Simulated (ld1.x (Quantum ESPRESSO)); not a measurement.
Debugging a pseudopotential input (mendelevium (Md), ld1.x (Quantum ESPRESSO) 7.5)

Command:

```bash
ld1.x < Md.in > Md.out
```

Input:

```
&input
   title='Md', zed=101., rel=2, dft='PBESOL', iswitch=3,
   config='[Kr] 5f13 6d0 7s2 7p0', rel_dist='average',
   nld=7, rlderiv=3.05, eminld=-7.0, emaxld=5.0, deld=0.02
 /
 &inputp
   pseudotype=2, tm=.true., lloc=-2, rcloc=1.75,
   nlcc=.true., new_core_ps=.true.,
   file_pseudopw='Md.UPF', file_wfcaegen='ae.wfc', file_wfcncgen='nc.wfc', file_beta='beta', file_chi='chi'
 /
4
6S  1  0   2.00   0.00  2.15  2.15  0.0
6P  2  1   6.00   0.00  1.45  1.45  0.0
6D  3  2   0.00   0.00  2.80  2.80  0.0
5F  4  3  13.00   0.00  0.80  0.80  0.0
 &test
   configts(1)='5f13 6s2 6p6 6d0 7s2 7p0'
 /
```

This is an input that runs to its end, with one change: core typed as [Kr] in place of [Rn]. The unchanged file is no sound one. A Bessel basis up to 400 Ry misses an occupied level by 0.06 Ry, so cutoffs and ghosts were not judged. The potential misses its own reference levels by up to 0.4 eV. ld1.x takes every shell without a wave as core, so the model core holds the 7s electrons as well and exchange and correlation see them twice. This cancels in the reference configuration, but the file is broken for other ones, and its errors say nothing about a proper core correction.

How does the run end?

The program refuses the input: "ld1_setup: all electron wfc corresponding to pseudo-state 6S not found".

```
Program LD1 v.7.5

 %%%%%%%%%%%%%%%%%%%%%%%%%%%%%%%%%%%%%%%%%%%%%%%%%%%%%%%%%%%%%%%%%%%%%%%%%%%%%%
     Error in routine ld1_setup (1):
     all electron wfc corresponding to pseudo-state 6S not found
 %%%%%%%%%%%%%%%%%%%%%%%%%%%%%%%%%%%%%%%%%%%%%%%%%%%%%%%%%%%%%%%%%%%%%%%%%%%%%%

     stopping ...
```
